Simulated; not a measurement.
System: H4BOCl, charge 0, singlet. H4BOCl (SMILES BCl.O).
B3LYP-D3(BJ)/def2-TZVP minimum from the program:
```
B
H 1 1.1916
H 1 1.1916 2 119.43
O 1 1.6824 2 102.44 3 112.19
H 4 0.9700 1 108.02 2 175.22
H 4 0.9700 5 106.45 1 115.81
Cl 1 1.8525 2 113.12 3 -136.99
```

Total energies in cc-pV(D+d)Z, 20 correlated electrons, 7 frozen orbitals. Open shells are spin-unrestricted; no spin-orbit coupling. Correlated methods leave the cores frozen. No relativity.

| method | program | energy (Eh) | minus CCSDT(Q) (mEh) |
|---|---|---|---|
| HF | unnamed code | -561.41719 | 487.78 |
| MP2 | unnamed code | -561.85740 | 47.57 |
| CCSD | unnamed code | -561.89295 | 12.02 |
| CCSD(T) | unnamed code | -561.90331 | 1.67 |
| CCSDT(Q) | unnamed code | -561.90497 | 0.00 |

Rough core times of the program's runs on a shared machine: CCSD(T) under 20 s, CCSDT(Q) 5 min.
